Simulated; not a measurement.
A trace of molecular dynamics of a periodic cell of 24 atoms, CO (contents 12 CO, density as packed 0.80 g/cm³ with natural masses).

Theory: DFT PBE, scalar-relativistic, plane waves, PAW. Settings: accuracy low, cutoff 420 eV, k mesh 1x1x1, fermi-dirac smearing 0.05 eV, no spin polarisation.

```json
{"ensemble": "NVT, Langevin thermostat", "set temperature": "500 K", "friction": "0.02 /fs", "seed": "163156"}
```

```json
{"time (fs)": "0.0", "T (K)": "479", "potential energy less start (eV)": "0.000"}
{"time (fs)": "24.0", "T (K)": "34507", "potential energy less start (eV)": "104.391"}
{"time (fs)": "48.0", "T (K)": "3009244", "potential energy less start (eV)": "279.019"}
{"time (fs)": "72.0", "T (K)": "4698774", "potential energy less start (eV)": "76.780"}
{"time (fs)": "96.0", "T (K)": "18737005", "potential energy less start (eV)": "466.743"}
{"time (fs)": "120.0", "T (K)": "28783600", "potential energy less start (eV)": "264.021"}
{"time (fs)": "144.0", "T (K)": "32621365", "potential energy less start (eV)": "519.145"}
{"time (fs)": "168.0", "T (K)": "23947932", "potential energy less start (eV)": "191.274"}
{"time (fs)": "192.0", "T (K)": "11757428", "potential energy less start (eV)": "112.958"}
{"time (fs)": "216.0", "T (K)": "8167283", "potential energy less start (eV)": "365.345"}
{"time (fs)": "240.0", "T (K)": "13145795", "potential energy less start (eV)": "71.525"}
{"time (fs)": "264.0", "T (K)": "6229102", "potential energy less start (eV)": "228.777"}
{"time (fs)": "288.0", "T (K)": "24023461", "potential energy less start (eV)": "97.103"}
{"time (fs)": "312.0", "T (K)": "13947713", "potential energy less start (eV)": "126.189"}
{"time (fs)": "336.0", "T (K)": "10931923", "potential energy less start (eV)": "96.859"}
{"time (fs)": "360.0", "T (K)": "12035010", "potential energy less start (eV)": "79.927"}
{"time (fs)": "384.0", "T (K)": "42835741", "potential energy less start (eV)": "80.340"}
{"time (fs)": "408.0", "T (K)": "36895891", "potential energy less start (eV)": "79.419"}
{"time (fs)": "432.0", "T (K)": "56717304", "potential energy less start (eV)": "815.441"}
{"time (fs)": "456.0", "T (K)": "66365422", "potential energy less start (eV)": "195.511"}
{"time (fs)": "480.0", "T (K)": "96330269", "potential energy less start (eV)": "720.864"}
{"time (fs)": "504.0", "T (K)": "92810596", "potential energy less start (eV)": "621.610"}
{"time (fs)": "528.0", "T (K)": "153439107", "potential energy less start (eV)": "301.568"}
{"time (fs)": "552.0", "T (K)": "63386463", "potential energy less start (eV)": "161.964"}
{"time (fs)": "576.0", "T (K)": "25643280", "potential energy less start (eV)": "325.801"}
{"time (fs)": "600.0", "T (K)": "442320480", "potential energy less start (eV)": "306.813"}
```

Problem. Can this run be trusted? Judge the integration.

Solution. The temperature shot up to 5.6e+08 K, far beyond the bath's, so the integration failed: the time step of 6 fs is too long for the fastest motions that this run met, and the later frames carry no physical meaning.

The run took 41 min on 1 thread of Arm Neoverse V1 (shared host), peak memory 0.56 GiB.
